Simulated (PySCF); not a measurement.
Stretching GeAt

Set-up: PySCF, scalar-relativistic core potentials, basis sets Ge aug-cc-pVDZ-PP with ECP10, At aug-cc-pVDZ-PP with ECP60. Energies in eV from Ge + At in their ground configurations at the same level. State: ²Π (doublet), unpaired electrons π ↑.

All columns are PBE0. A positive dipole means Ge(−)At(+).

```json
{"R (Å)": "2.271", "E (eV)": "-1.923", "μ (D)": "0.60", "Mulliken charge on Ge (basis-dependent)": "-0.15", "HOMO (eV)": "-4.55", "LUMO (eV)": "-2.74", "Mayer bond order": "1.38", "⟨S²⟩": "0.75"}
{"R (Å)": "2.377", "E (eV)": "-2.473", "μ (D)": "0.09", "Mulliken charge on Ge (basis-dependent)": "-0.04", "HOMO (eV)": "-4.73", "LUMO (eV)": "-2.90", "Mayer bond order": "1.34", "⟨S²⟩": "0.75"}
{"R (Å)": "2.482", "E (eV)": "-2.767", "μ (D)": "-0.44", "Mulliken charge on Ge (basis-dependent)": "0.05", "HOMO (eV)": "-4.91", "LUMO (eV)": "-3.06", "Mayer bond order": "1.30", "⟨S²⟩": "0.75"}
{"R (Å)": "2.562", "E (eV)": "-2.867", "μ (D)": "-0.84", "Mulliken charge on Ge (basis-dependent)": "0.10", "HOMO (eV)": "-5.04", "LUMO (eV)": "-3.17", "Mayer bond order": "1.27", "⟨S²⟩": "0.75"}
{"R (Å)": "2.641", "E (eV)": "-2.892", "μ (D)": "-1.24", "Mulliken charge on Ge (basis-dependent)": "0.15", "HOMO (eV)": "-5.17", "LUMO (eV)": "-3.28", "Mayer bond order": "1.24", "⟨S²⟩": "0.76"}
{"R (Å)": "2.720", "E (eV)": "-2.861", "μ (D)": "-1.64", "Mulliken charge on Ge (basis-dependent)": "0.18", "HOMO (eV)": "-5.29", "LUMO (eV)": "-3.40", "Mayer bond order": "1.21", "⟨S²⟩": "0.76"}
{"R (Å)": "2.826", "E (eV)": "-2.757", "μ (D)": "-2.16", "Mulliken charge on Ge (basis-dependent)": "0.22", "HOMO (eV)": "-5.45", "LUMO (eV)": "-3.54", "Mayer bond order": "1.18", "⟨S²⟩": "0.76"}
{"R (Å)": "2.958", "E (eV)": "-2.562", "μ (D)": "-2.80", "Mulliken charge on Ge (basis-dependent)": "0.26", "HOMO (eV)": "-5.64", "LUMO (eV)": "-3.71", "Mayer bond order": "1.14", "⟨S²⟩": "0.76"}
{"R (Å)": "3.116", "E (eV)": "-2.276", "μ (D)": "-3.55", "Mulliken charge on Ge (basis-dependent)": "0.30", "HOMO (eV)": "-5.84", "LUMO (eV)": "-3.90", "Mayer bond order": "1.10", "⟨S²⟩": "0.76"}
{"R (Å)": "3.328", "E (eV)": "-1.866", "μ (D)": "-4.46", "Mulliken charge on Ge (basis-dependent)": "0.33", "HOMO (eV)": "-6.05", "LUMO (eV)": "-4.14", "Mayer bond order": "1.05", "⟨S²⟩": "0.77"}
```

A fit through these points gives, at Re = 2.633 Å, μ = -1.20 D and dμ/dR = -5.05 D/Å; the reduced mass is 54.67 u.

**Question.** How strong is the fundamental in the double-harmonic approximation, I = 42.26·(dμ/dR)²/μred km/mol?

**Answer.** I = 42.26·(-5.05)²/54.67 = 19.7 km/mol at PBE0.

These are scalar-relativistic numbers at best; spin–orbit coupling would shift them, the dissociation energy most. The state was picked by a PBE0 search and need not be the measured ground state.
